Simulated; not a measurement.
The numbers below are computed, except where a source is named.
All-electron atom: Sg2+ in [Rn] 5f14 6d3 7s1.

Code: a radial shooting solver on a logarithmic mesh with Libxc functionals. Model: Dirac Kohn-Sham, exchange-only PBE, spin-unpolarised, spherical densities, finite nucleus; open shells are shared between the two j in proportion to 2j + 1; Fermi nuclear charge, rms radius 5.97 fm (estimated from 0.836 A^(1/3) + 0.57 fm).

Energy parts (Ry):
total: -81475.7100
kinetic: 109911.5115
electron-nucleus: -219614.0425
Hartree: 29469.7145
exchange: -1242.8936

Orbitals (lengths in bohr, moments of r in powers of bohr; r(max) is where P^2 peaks):
orbital  occ.  eigenvalue (Ry)       <r^4>    r(max)      <r>
1s1/2       2        -12137.18   8.828e-08  0.006081  0.01088
2s1/2       2        -2402.591  0.00001101   0.03845  0.04470
2p1/2       2        -2334.191   5.923e-06   0.02596  0.03523
2p3/2       4        -1748.339  0.00001509   0.03692  0.04757
3s1/2       2        -633.9263   0.0003930    0.1098   0.1176
3p1/2       2        -601.1957   0.0003217    0.1004   0.1093
3p3/2       4        -461.3519   0.0006321    0.1218   0.1313
3d3/2       4        -410.0361   0.0003852   0.09254   0.1122
3d5/2       6        -384.5406   0.0004605   0.09793   0.1184
4s1/2       2        -175.6729    0.007494    0.2432   0.2528
4p1/2       2        -160.0116    0.007323    0.2377   0.2488
4p3/2       4        -121.0742     0.01318    0.2774   0.2898
4d3/2       4        -96.54979     0.01279    0.2636   0.2820
4d5/2       6        -89.91275     0.01483    0.2741   0.2934
4f5/2       6        -57.62258     0.01285    0.2262   0.2738
4f7/2       8        -55.71806     0.01377    0.2307   0.2791
5s1/2       2        -43.48258      0.1150    0.4889   0.5066
5p1/2       2        -36.73542      0.1288    0.4958   0.5180
5p3/2       4        -26.11687      0.2344    0.5726   0.6018
5d3/2       4        -16.27039      0.3351    0.5984   0.6470
5d5/2       6        -14.72766      0.3956    0.6214   0.6741
6s1/2       2         -7.83727       2.447     1.001    1.084
6p1/2       2         -5.64936       3.591     1.067    1.181
6p3/2       4         -3.79672       7.974     1.276    1.435
5f5/2       6         -3.53148       1.369    0.6977   0.8523
5f7/2       8         -3.25935       1.554    0.7123   0.8761
7s1/2       1         -1.53820       97.52     2.404    2.705
6d3/2     1.2         -1.48109       37.10     1.637    2.015
6d5/2     1.8         -1.35629       47.83     1.737    2.145
7p1/2       0         -1.10010       198.2     2.818    3.215
7p3/2       0         -0.89332       385.4     3.429    3.829

The highest occupied level is 6d5/2 at -18.453 eV. The electron density at the nucleus is 2.053e+07 e/bohr^3. The density falls to 0.001 e/bohr^3 at r = 4.14 bohr. For comparison, the ionisation energy in NIST's Atomic Spectra Database is 25.8 eV (semi-empirical). In exact Kohn-Sham theory the highest level is minus the ionisation energy, but local and semilocal functionals leave it too shallow, through self-interaction and a potential that decays too fast; potentials with the right tail come closer. Summed over all electrons, <r^2> = 61.83 bohr^2, which gives a Langevin (diamagnetic) susceptibility term of -49 x 10^-6 cm^3/mol.

Beside tabulated values, note that spin-unpolarised runs miss the spin-polarisation part of the exchange energy of open shells.

The calculation behind this took 0.29 s of wall time on one thread (processor not recorded).
